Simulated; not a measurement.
Intended: C3H6O3, charge +1, doublet, at a GFN2-xTB geometry (a state made from the parent by changing its charge; the spin is typed, not shown lowest), the program with CCSD/STO-3G.

Here is a job for the program.
Input:
```yaml
crystal:
  periodic: [false, false, false]
  atoms:
    - {symbol: C, position_ang: [2.33990285, 0.02941708, 0.04714786]}
    - {symbol: O, position_ang: [1.11216933, -0.60569714, 0.10534414]}
    - {symbol: C, position_ang: [-0.00671483, 0.13926615, -0.00330296]}
    - {symbol: O, position_ang: [-0.06143046, 1.31624464, -0.13731416]}
    - {symbol: O, position_ang: [-1.05132865, -0.71099533, 0.06388082]}
    - {symbol: C, position_ang: [-2.33179129, -0.19795586, -0.04238490]}
    - {symbol: H, position_ang: [2.26312278, 1.10441969, 0.25431416]}
    - {symbol: H, position_ang: [3.01653692, -0.51791034, 0.72250398]}
    - {symbol: H, position_ang: [2.79796641, -0.10367022, -0.95399900]}
    - {symbol: H, position_ang: [-2.97741663, -0.80963811, 0.60763019]}
    - {symbol: H, position_ang: [-2.73616648, -0.37301836, -1.06006036]}
    - {symbol: H, position_ang: [-2.36770519, 0.87903572, 0.16556459]}
basis:
  gaussian:
    orbitals: STO-3G
total_charge: 1.5
magnetization: {spin_polarized: true, initial_magnetization: 1}
correlation: {method: ccsd}
```

Output, abridged:

```
Error: invalid value for `total_charge`: a molecule in open space takes a whole number
```

Q: Why isn't this the intended calculation, and what should change?

A: The charge isn't a whole number. The program stops before any SCF cycle: `Error: invalid value for 'total_charge': a molecule in open space takes a whole number`. Mend: a whole number.
```diff
     orbitals: STO-3G
-total_charge: 1.5
+total_charge: 1
 magnetization: {spin_polarized: true, initial_magnetization: 1}
```
The mended run converges to -337.30962 Eh.
